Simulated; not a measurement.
Values are calculated unless marked as measured or tabulated.
Ionisation ladder of cadmium, from Cd22+ to Cd43+. Each ion is in the ground configuration listed by NIST, and IE = E(next ion) - E(this ion). Code: a radial shooting solver on a logarithmic mesh with Libxc functionals. Model: Dirac Kohn-Sham, BLYP, spin-unpolarised, spherical densities, finite nucleus; open shells fill j = l - 1/2 first; Fermi nuclear charge, rms radius 4.6087 fm.

\begin{tabular}{lrrrrrrrrr}
species & configuration & E (hartree) & IE, Delta-SCF (eV) & -e(HOMO) (eV) & HOMO & <r> HOMO (bohr) & IE, NIST (eV) & kind & error (eV) \\ \hline
Cd22+ & [Ar] 3d8 & -5355.06758 & 1099.4 & 1064.6 & 3d5/2 & 0.316 & 1095 & theory & +4.4 \\
Cd23+ & [Ar] 3d7 & -5314.66578 & 1169.9 & 1134.4 & 3d5/2 & 0.312 & 1167 & theory & +2.9 \\
Cd24+ & [Ar] 3d6 & -5271.67240 & 1242.0 & 1205.7 & 3d5/2 & 0.307 & 1237 & theory & +5.0 \\
Cd25+ & [Ar] 3d5 & -5226.03076 & 1315.6 & 1278.5 & 3d5/2 & 0.303 & 1320 & theory & -4.4 \\
Cd26+ & [Ar] 3d4 & -5177.68507 & 1400.0 & 1361.9 & 3d3/2 & 0.296 & 1401 & theory & -1.0 \\
Cd27+ & [Ar] 3d3 & -5126.23626 & 1477.1 & 1438.3 & 3d3/2 & 0.292 & 1477 & theory & +0.1 \\
Cd28+ & [Ar] 3d2 & -5071.95208 & 1555.8 & 1516.2 & 3d3/2 & 0.288 & 1558 & theory & -2.2 \\
Cd29+ & [Ar] 3d1 & -5014.77907 & 1635.8 & 1595.5 & 3d3/2 & 0.284 & 1635 & theory & +0.8 \\
Cd30+ & [Ar] & -4954.66520 & 1857.0 & 1821.2 & 3p3/2 & 0.319 & 1852 & semi-emp. & +5.0 \\
Cd31+ & [Ne] 3s2 3p5 & -4886.42098 & 1929.2 & 1893.0 & 3p3/2 & 0.317 & 1918 & semi-emp. & +11.3 \\
Cd32+ & [Ne] 3s2 3p4 & -4815.52555 & 2001.9 & 1965.4 & 3p3/2 & 0.314 & 1998 & semi-emp. & +3.9 \\
Cd33+ & [Ne] 3s2 3p3 & -4741.95595 & 2075.2 & 2038.5 & 3p3/2 & 0.312 & 2091 & semi-emp. & -15.8 \\
Cd34+ & [Ne] 3s2 3p2 & -4665.69235 & 2198.6 & 2160.7 & 3p1/2 & 0.302 & 2195 & semi-emp. & +3.6 \\
Cd35+ & [Ne] 3s2 3p1 & -4584.89585 & 2274.4 & 2236.5 & 3p1/2 & 0.299 & 2250 & semi-emp. & +24.4 \\
Cd36+ & [Ne] 3s2 & -4501.31200 & 2431.6 & 2396.1 & 3s1/2 & 0.312 & 2427 & semi-emp. & +4.6 \\
Cd37+ & [Ne] 3s1 & -4411.95137 & 2501.7 & 2466.9 & 3s1/2 & 0.311 & 2498.6 & semi-emp. & +3.1 \\
Cd38+ & [Ne] & -4320.01523 & 5842.0 & 5740.0 & 2p3/2 & 0.114 & 5839 & semi-emp. & +3.0 \\
Cd39+ & [He] 2s2 2p5 & -4105.32629 & 6047.4 & 5944.3 & 2p3/2 & 0.113 & 6039 & semi-emp. & +8.4 \\
Cd40+ & [He] 2s2 2p4 & -3883.08928 & 6254.8 & 6150.8 & 2p3/2 & 0.111 & 6257 & semi-emp. & -2.2 \\
Cd41+ & [He] 2s2 2p3 & -3653.22923 & 6464.0 & 6359.1 & 2p3/2 & 0.110 & 6460 & semi-emp. & +4.0 \\
Cd42+ & [He] 2s2 2p2 & -3415.68230 & 6897.7 & 6787.7 & 2p1/2 & 0.105 & 6869 & semi-emp. & +28.7 \\
Cd43+ & [He] 2s2 2p1 & -3162.19516 & 7118.1 & 7007.9 & 2p1/2 & 0.104 & 7109 & semi-emp. & +9.1 \\
\end{tabular}

Reference values: NIST Atomic Spectra Database (exp. = measured, semi-emp. = semi-empirical, theory = theoretical value adopted there). The ionisation energy per charge of the ion left behind rises most, in proportion, at Cd38+ ([Ne]), from 65.834 to 149.79 eV. Against the entries that are not theoretical the mean signed error is +0.2 % and the largest +1.1 %. Spin polarisation and multiplet splitting are left out, so open shells lie too high by an amount that depends on their filling.

Beside tabulated values, note that spin-unpolarised runs miss the spin-polarisation part of the exchange energy of open shells.

Timing: 23 timed runs behind this took 0.04 to 0.11 s of wall time each (median 0.08 s), on one thread (processor not recorded).
